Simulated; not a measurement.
Values are calculated unless marked as measured or tabulated.
All-electron atom: Ga+ in [Ar] 3d10 4s2. Level of theory: Dirac Kohn-Sham, BLYP, spin-unpolarised, spherical densities, point nucleus (a radial shooting solver on a logarithmic mesh with Libxc functionals).

Radial electron density D(r) = 4 pi r^2 rho(r):

```
   r/bohr * D(r) (the largest magnitude, 43.9, reaches the edge; | marks zero)
 0.007408 |           *
 0.008487 |              *
 0.009802 |                 *
  0.01123 |                     *
  0.01287 |                         *
  0.01474 |                             *
  0.01702 |                                 *
   0.0195 |                                     *
  0.02234 |                                         *
   0.0256 |                                            *
  0.02956 |                                              *
  0.03387 |                                               *
   0.0388 |                                              *
  0.04446 |                                            *
  0.05134 |                                          *
  0.05882 |                                       *
  0.06739 |                                      *
  0.07783 |                                      *
  0.08917 |                                        *
   0.1022 |                                            *
    0.117 |                                                *
   0.1352 |                                                     *
   0.1549 |                                                      *
   0.1774 |                                                    *
   0.2033 |                                              *
   0.2348 |                                      *
    0.269 |                               *
   0.3081 |                          *
   0.3559 |                          *
   0.4077 |                            *
   0.4671 |                               *
   0.5351 |                                *
    0.618 |                               *
   0.7081 |                           *
   0.8112 |                     *
   0.9294 |               *
    1.073 |          *
     1.23 |      *
    1.409 |    *
    1.614 |  *
    1.864 | *
    2.136 | *
    2.447 |*
    2.826 |*
    3.237 *
    3.709 *
    4.249 *
    4.908 *
    5.623 *
    6.442 *
     7.38 *
```

D(r) has 3 maxima, at r = 0.0339, 0.154, 0.544 bohr, and minima at 0.0724, 0.342 bohr, inside which lie 2.10, 10.94 electrons.

Timing: the calculation behind this took 0.14 s (wall time) on one thread (processor not recorded).
